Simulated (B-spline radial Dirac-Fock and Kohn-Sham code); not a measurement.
**How the binding energies of Pa⁵⁺ add up**

System: Pa⁵⁺, configuration [Xe] 4f14 5d10 6s2 6p6; nuclear rms radius 5.6995 fm (A = 231).

Model: multi-electron Dirac-Fock with separately optimised hole states, Breit and Lamb-shift corrections added in first order. Program: a B-spline atomic structure program. No correlation. Energies are counted from the vacuum level.

All terms are in eV, carry their sign (relaxation lowers the binding energy) and add up to the binding energy; ⟨r⟩ is the mean radius of the orbital in the initial state.

```csv
subshell,−ε (Koopmans),relaxation,Gaunt,retardation,QED,binding energy,⟨r⟩ (bohr)
K,113466.5,-101.05,-511.23,49.30,-246.20,112657.3,0.014
L1,21335.4,-59.38,-61.61,4.74,-40.40,21178.8,0.057
L2,20539.8,-65.15,-104.19,10.06,-2.91,20377.6,0.047
L3,16910.3,-59.26,-66.41,15.70,-5.17,16795.1,0.057
M1,5490.5,-32.31,-11.99,0.90,-9.50,5437.6,0.149
M2,5130.1,-33.88,-20.44,1.61,-0.95,5076.4,0.141
M3,4287.5,-30.65,-12.53,3.14,-1.36,4246.1,0.159
M4,3717.5,-34.33,-9.05,0.87,0.69,3675.6,0.137
M5,3546.9,-33.26,-6.29,0.95,0.26,3508.5,0.143
N1,1475.3,-13.53,-2.63,0.19,-2.49,1456.9,0.325
N2,1312.4,-13.67,-4.65,0.34,-0.18,1294.2,0.324
N3,1091.1,-12.00,-2.52,0.73,-0.29,1077.1,0.359
N4,829.9,-12.26,-1.36,0.10,0.22,816.6,0.357
N5,788.8,-11.76,-0.71,0.12,0.12,776.5,0.367
N6,444.6,-12.50,0.22,-0.11,0.20,432.4,0.359
N7,434.1,-12.23,0.51,-0.10,0.16,422.5,0.364
O1,382.0,-4.27,-0.49,0.02,-0.59,376.7,0.685
O2,316.7,-4.06,-0.90,0.05,-0.01,311.8,0.714
O3,265.1,-3.42,-0.41,0.14,-0.04,261.4,0.788
O4,165.3,-2.94,-0.09,-0.01,0.07,162.3,0.884
O5,157.4,-2.76,0.03,0.00,0.05,154.7,0.910
P1,106.0,-0.65,-0.09,0.00,-0.13,105.2,1.475
P2,83.61,-0.61,-0.16,0.01,0.00,82.85,1.601
P3,73.02,-0.45,-0.06,0.03,0.00,72.53,1.767
```

For the deepest level, K (1s), the Breit terms make up -0.410 % of the binding energy, QED -0.219 % and orbital relaxation -0.090 %.

Spin-orbit splittings: 2p 3582.4 eV, 3p 830.3 eV, 3d 167.1 eV, 4p 217.2 eV, 4d 40.05 eV, 4f 9.94 eV, 5p 50.40 eV, 5d 7.61 eV.

Going to the tabulated ground configuration of the next ion removes an electron from P3 (6p3/2), computed at 72.53 eV. NIST lists 72 ± 2 eV as the ionisation energy of this species (theoretical), -0.53 eV from the computed value, within the stated uncertainty.
